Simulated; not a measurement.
Computed with an electronic-structure code on PBE0-D4/def2-TZVP structures; ΔE is electronic, products minus reactants. CBS: MP2 limit from def2 TZ/QZ plus the TZ coupled-cluster correction, frozen cores. This one scheme is used for every species. Functionals use def2-TZVPP. B3LYP here is the variant with VWN-RPA as its local correlation; programs differ in this. HSE06 is defined as in plane-wave codes. Elements past krypton have def2 core potentials. For Te outer-core shells are correlated without core-valence functions, which leaves a few kJ/mol of doubt a bond. One conformer a species, not always the lowest.

`CB[TeH]` + `FCS` → `FC(S)[TeH]` + `BC`  (formal exchange of groups at a Te–B bond)

```csv
level,ΔE (kJ/mol),difference from CCSD(T)/CBS
LDA (SPW92),137.2,8.4
PBE-D4,131.4,2.6
revPBE-D4,127.7,-1.1
BLYP-D4,120.4,-8.4
r2SCAN-D4,133.3,4.5
B97M-V,131.4,2.6
PBE0-D4,134.6,5.8
B3LYP-D4,124.8,-4.0
r2SCAN0-D4,136.2,7.4
HSE06-D4,134.7,5.9
BHLYP-D4,127.3,-1.5
CAM-B3LYP-D4,125.8,-3.0
ωB97X-V,126.0,-2.8
ωB97M-V,125.5,-3.3
B2PLYP,129.6,0.8
PBE-QIDH,136.8,8.0
PBE,133.6,4.8
revPBE,132.7,3.9
BLYP,125.2,-3.6
r2SCAN,133.6,4.8
PBE0,136.3,7.5
B3LYP,128.5,-0.3
r2SCANh,134.9,6.1
r2SCAN0,136.7,7.9
BHLYP,131.0,2.2
CAM-B3LYP,127.7,-1.1
LC-ωPBE,132.4,3.6
RPA@PBE/def2-TZVPP,128.5,-0.3
HF/def2-SVP,141.6,12.8
MP2/def2-SVP,140.9,12.1
CCSD/def2-SVP,141.6,12.8
CCSD(T)/def2-SVP,141.9,13.1
HF/def2-TZVPP,131.6,2.8
MP2/def2-TZVPP,132.2,3.4
SCS-MP2/def2-TZVPP,127.5,-1.3
CCSD/def2-TZVPP,132.5,3.7
CCSD(T)/def2-TZVPP,132.5,3.7
SCS-MP2/def2-QZVPP,125.7,-3.1
HF/CBS(def2),130.8,2.0
CCSD/CBS(def2),128.8,0.0
CCSD(T)/CBS,128.8,0
```

Largest T1 diagnostic among the species: 0.013.

From BLYP to BHLYP (50 % exact exchange), in def2-TZVPP and without D4, ΔE moves by +5.8 kJ/mol. At CCSD(T), def2-SVP lies +13.1 kJ/mol from the extrapolated value and def2-TZVPP +3.7 kJ/mol.

CCSD(T)/CBS has its own doubt, a few kJ/mol and more with outer-core shells, so smaller differences from it don't rank the levels.

Wall times of runs on species here (6 to 8 atoms): revPBE-D4/def2-TZVPP single point (4 runs), 1.1 to 2.6 s each; BLYP-D4/def2-TZVPP single point (4 runs), 1.1 to 2.7 s each; BHLYP-D4/def2-TZVPP single point (4 runs), 1.4 to 5.5 s each; wB97X-V/def2-TZVPP single point (4 runs), 3.7 to 11 s each; wB97M-V/def2-TZVPP single point (4 runs), 3.8 to 16 s each; PBE0-D4/def2-TZVP vibrational analysis (4 runs), 38 s to 2.5 min each. They ran on 2 threads of Arm Neoverse V1 or Intel Xeon 6975P-C (where recorded). Some hosts were shared, and the program was a development build.
